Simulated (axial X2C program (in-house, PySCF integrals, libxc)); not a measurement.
Which molecule has these constants?

Computed with an axial X2C code built on PySCF integrals, spin-free (one-electron X2C) or two-component (2c: spin–orbit coupling with atomic mean-field Coulomb and Gaunt terms, which also bring small scalar terms), in Dyall basis sets with cores contracted in-house; open shells are unrestricted.

A two-component PBE0 calculation in a Dyall 3-zeta basis gave Re = 2.612 Å, ωe = 212.6 cm⁻¹, De = 1.59 eV, dipole magnitude 0.16 D, Ω = 1.

Question: Which molecule is it?
A. AsAt
B. AsBr
C. AsI
D. AsF

Answer: A. The others have AsBr 2.295 Å and 313.5 cm⁻¹ (Ω = 1); AsF 1.742 Å and 684.3 cm⁻¹ (Ω = 1); AsI 2.493 Å and 257.2 cm⁻¹ (Ω = 1).

Each entry is the lowest single determinant of a limited PBE0 search at one distance. De goes to single-determinant-based atoms at the same level (for ions the charge split of lowest energy) and is withheld (n/a) where an atom does not fit its ground term or J level. Main or longest-lived isotopes. One determinant is a doubtful description, or other states lie close, for AsAt, AsBr, AsF, AsI; these need not be ground states, and all values refer to the states named. Some open-shell Ω = 0 determinants are out of reach, so the Ω given for AsAt, AsBr, AsF, AsI need not be the lowest component. With several unpaired electrons the Ω given is that of one determinant, not necessarily of the lowest component. Some light 2c atoms are not at their ground J level, so De misses part of their lowering (0.04 eV or less). The functionals have no current term, which raises determinants with orbital currents.

Run times: 4 timed runs behind this (inputs of 2 atoms) took 4.6 to 39 s of wall time each, on 1 to 2 threads of Arm Neoverse V2 or Intel Xeon at 2.3 GHz (where recorded). Some hosts were shared with other jobs.
